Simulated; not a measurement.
Start from `BNC[TeH]` and change one atom or group to get `BNCO`.

PBE0-D4/def2-TZVP geometries, multiplicity 1. Each molecule was computed in one conformer, which needn't be the lowest.

Elements past krypton have def2 core potentials.

```json
{"property": "HOMO–LUMO gap (PBE/def2-TZVPP) / eV", "`BNC[TeH]`": "3.51"}
{"property": "HOMO energy (PBE/def2-TZVPP) / eV", "`BNC[TeH]`": "-5.33"}
{"property": "size of the dipole moment (PBE/def2-TZVPP) / D", "`BNC[TeH]`": "1.35"}
{"property": "size of the dipole moment (ωB97M-V/def2-TZVPP) / D", "`BNC[TeH]`": "1.26"}
{"property": "HOMO energy (PBE0/def2-TZVPP) / eV", "`BNC[TeH]`": "-6.34"}
{"property": "LUMO energy (B3LYP/def2-TZVPP) / eV", "`BNC[TeH]`": "-1.20"}
```

Give the same properties after the change, and the shifts. (An estimate is asked.)

The program gave:
```json
{"property": "HOMO–LUMO gap (PBE/def2-TZVPP) / eV", "`BNCO`": "5.68", "shift": "2.17"}
{"property": "HOMO energy (PBE/def2-TZVPP) / eV", "`BNCO`": "-6.70", "shift": "-1.37"}
{"property": "size of the dipole moment (PBE/def2-TZVPP) / D", "`BNCO`": "0.45", "shift": "-0.90"}
{"property": "size of the dipole moment (ωB97M-V/def2-TZVPP) / D", "`BNCO`": "0.25", "shift": "-1.01"}
{"property": "HOMO energy (PBE0/def2-TZVPP) / eV", "`BNCO`": "-8.22", "shift": "-1.88"}
{"property": "LUMO energy (B3LYP/def2-TZVPP) / eV", "`BNCO`": "-0.31", "shift": "0.89"}
```

With PBE0 the HOMO falls by 1.88 eV and the LUMO rises by 0.90 eV, so the gap widens by about 2.78 eV. PBE moves the HOMO by -1.37 eV and ωB97M-V by -2.16 eV. Dipoles are sizes alone; their direction can turn.

B3LYP here is the variant with VWN-RPA as its local correlation; programs differ in this.

Spin–orbit coupling is left out; it splits and shifts lone-pair levels of the heavy atoms by tenths of an eV.

Positive LUMOs are unbound, so they and the gaps depend on the basis.

Wall times of runs on species here (10 atoms): PBE0-D4/def2-TZVPP single point (2 runs), 2.6 to 2.9 s each on 2 to 4 threads; B97M-V/def2-TZVPP single point, 9.5 s on 2 threads; wB97M-V/def2-TZVPP single point (2 runs), 11 s each on 2 to 4 threads; PBE0-D4/def2-TZVP relaxation (2 runs), 27 to 33 s each on 2 to 4 threads; PBE0-D4/def2-TZVP vibrational analysis, 1.9 min on 2 threads. The processor was Arm Neoverse V1. The hosts were shared, so the times are rough. The program was a development build.
